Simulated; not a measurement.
A set of 12 reactions (substitution), with CCSD(T)/CBS values in kJ/mol:

```json
{"reaction": "`CCCCCCC` + `C[N](C)[Hf]([OH])([Cl])[N](C)C` → `C[O][Hf]([Cl])([N](C)C)[N](C)C` + `CCCCCC`", "ΔE": "52.3"}
{"reaction": "`FC(F)(F)CC(F)(F)F` + `[OH][SnH]([F])[F]` → `[F][SnH]([F])[O]C(F)(F)F` + `CC(F)(F)F`", "ΔE": "-15.0"}
{"reaction": "`C=C[NH][InH2]` + `C#CO` → `C#COC=C` + `[NH2][InH2]`", "ΔE": "23.4"}
{"reaction": "`C[O][Sn][S]C` + `O[SiH2][SeH]` → `C[Se][SiH2]O` + `C[S][Sn][OH]`", "ΔE": "-56.6"}
{"reaction": "`C=CI` + `[SiH3]S` → `C=CS[SiH3]` + HI", "ΔE": "-0.3"}
{"reaction": "`[SiH3][SiH2]CCl` + `[OH][AlH2]` → `[AlH2][O]C[SiH2][SiH3]` + HCl", "ΔE": "42.1"}
{"reaction": "`CC1=NB1` + `C=CC(=O)O` → `C=CC(=O)OC` + `B1C=N1`", "ΔE": "75.2"}
{"reaction": "`NC(Cl)=[Se]` + H–F → `NC(F)=[Se]` + HCl", "ΔE": "5.8"}
{"reaction": "`CC(C)[NH][Al]([F])[F]` + `[OH][AlH][Cl]` → `CC(C)[O][AlH][Cl]` + `[NH2][Al]([F])[F]`", "ΔE": "4.0"}
{"reaction": "`N/C=N/[SiH3]` + H–F → `F/C=N/[SiH3]` + NH₃", "ΔE": "38.7"}
{"reaction": "`CCC(C)(C)C(C)C` + H₂S → `CCC(C)(C)S` + `CCC`", "ΔE": "0.4"}
{"reaction": "`C=C[CH2][SnH2][F]` + `[SiH3]S` → `C=CCS[SiH3]` + `[F][SnH3]`", "ΔE": "42.5"}
```

Calculated with an electronic-structure code (gas phase, PBE0-D4/def2-TZVP geometries, no zero-point term in ΔE). CCSD(T)/CBS is the MP2 limit (def2-TZVPP, def2-QZVPP) plus CCSD(T) − MP2 in def2-TZVPP, frozen cores. This one scheme is used for every species. Double bonds are as drawn, so ΔE can hold a change between cis and trans. Functionals use def2-TZVPP. B3LYP here is the variant with VWN-RPA as its local correlation; programs differ in this. Elements past krypton have def2 core potentials. For Hf, I, In, Se, Sn outer-core shells are correlated without core-valence functions, which leaves a few kJ/mol of doubt a bond. Scalar relativity is left out up to krypton. Each species was taken in one conformer, which may not be the lowest.

(1) Give the mean, mean absolute and largest difference (level minus CCSD(T)/CBS, kJ/mol) for: PBE-D4, B3LYP-D4, ωB97X-V, ωB97M-V, r2SCAN, PBE0, B3LYP, MP2/def2-TZVPP, SCS-MP2/def2-TZVPP, CCSD(T)/def2-TZVPP, MP2/def2-QZVPP, HF/CBS(def2), MP2/CBS(def2), CCSD/CBS(def2). (Best estimate.)

The largest T1 diagnostic in the set is 0.016, for `C[O][Sn][S]C` (customary mark 0.02).

CCSD(T)/CBS is a level of theory with its own doubt, and the functionals carry their triple-zeta basis error, so these figures describe this set and don't rank the functionals.

## Answers

(1) Computed: 
```csv
level,mean,mean absolute,largest
PBE-D4,-2.7,4.5,-9.4
B3LYP-D4,-4.6,5.8,-11.0
ωB97X-V,-5.0,5.7,-19.0
ωB97M-V,-3.9,4.2,-16.4
r2SCAN,-4.1,5.0,-14.8
PBE0,-2.9,4.7,-14.7
B3LYP,-5.7,6.7,-21.1
MP2/def2-TZVPP,1.2,2.6,-5.9
SCS-MP2/def2-TZVPP,-1.7,1.8,-5.2
CCSD(T)/def2-TZVPP,-2.2,3.0,-7.5
MP2/def2-QZVPP,2.5,3.5,10.1
HF/CBS(def2),-9.6,11.5,-34.4
MP2/CBS(def2),3.4,4.8,13.2
CCSD/CBS(def2),-0.5,1.2,-5.0
```

Wall-clock times of runs on species here (2 to 26 atoms): PBE-D4/def2-TZVPP single point (45 runs), 0.2 to 9.5 s each on 2 to 6 threads, plus one NVIDIA H100 GPU for 9 of the runs; B3LYP-D4/def2-TZVPP single point (45 runs), 0.25 to 19 s each on 2 to 6 threads, plus one NVIDIA H100 GPU for 9 of the runs; B97M-V/def2-TZVPP single point (38 runs), 0.45 to 26 s each on 2 to 6 threads, plus one NVIDIA H100 GPU for 6 of the runs; CCSD(T)/def2-QZVPP single point (9 runs), 0.75 s to 6 min each on 2 to 4 threads; PBE0-D4/def2-TZVP relaxation (45 runs), 0.6 s to 5.1 min each on 2 to 6 threads, plus one NVIDIA H100 GPU for 11 of the runs; PBE0-D4/def2-TZVP vibrational analysis (32 runs), 1.2 s to 3.6 min each on 2 to 4 threads, plus one NVIDIA H100 GPU for 2 of the runs. They ran on various AMD EPYC, Arm Neoverse and Intel Xeon processors (where recorded). Some hosts and some GPUs were shared with other jobs. The program was a development build.
